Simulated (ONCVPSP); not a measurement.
PBE ONCV dataset for In, fully relativistic all-electron reference.

In, optimised norm-conserving Vanderbilt (ONCV), made with ONCVPSP 4.0.1 (PBE, fully relativistic). Core [Ar] 3d10, reference 4s2 4p6 4d10 5s1 5p2. Waves: 4s+5s: rc 1.45 bohr, ncon 4, nbas 8, qcut 8.8 1/bohr, 2 projectors; 4p+5p: rc 1.50 bohr, ncon 4, nbas 7, qcut 9.9 1/bohr, 3 projectors, debl 4 Ha; 4d: rc 1.05 bohr, ncon 4, nbas 8, qcut 8 1/bohr, 2 projectors, debl 0.3 Ha; f scattering state at 0.31 Ha: rc 1.65 bohr, ncon 3, nbas 7, qcut 7.5 1/bohr, 2 projectors, debl 1.1 Ha. Local part: polynomial inside 0.80 bohr (lpopt 1, dvloc0 1 Ha). Core correction: Teter function, fcfact 4.75, rcfact 1.05.

Open shells are filled in proportion to 2j + 1.

In the d channel the program set the typed energies aside and used -0.731, 0.250 Ha (j = l + 1/2; the other j can differ).

All-electron outer shells of the reference configuration (PBE, scalar-relativistic, ld1.x):

| shell | level (eV) | outermost node (bohr) | outermost maximum (bohr) |
| --- | --- | --- | --- |
| 3p | -650.80 | 0.14 | 0.31 |
| 3d | -434.37 | – | 0.26 |
| 4s | -121.34 | 0.41 | 0.77 |
| 4p | -79.81 | 0.42 | 0.82 |
| 4d | -20.24 | 0.40 | 0.94 |
| 5s | -9.20 | 1.02 | 2.13 |
| 5p | -3.22 | 1.14 | 2.78 |

Calculated quality:

```
Cutoffs needed             : 75 Ha and 199 Ha (the cutoffs (Ha) at which the residual kinetic energy of the hardest occupied pseudo-wave falls to 1 and 0.1 mHa per electron)
Ghost test                 : no bound ghost flagged; GHOST(+) flagged for s at 188.3 eV
Configuration tests        : 1 of 4 tests not solved or not reliable
rms error of d²Exc/dni dnj : 6.58 mHa without and 5.07 mHa with the model core
```

Generation and tests took about 8.7 s on one core of a shared server CPU.
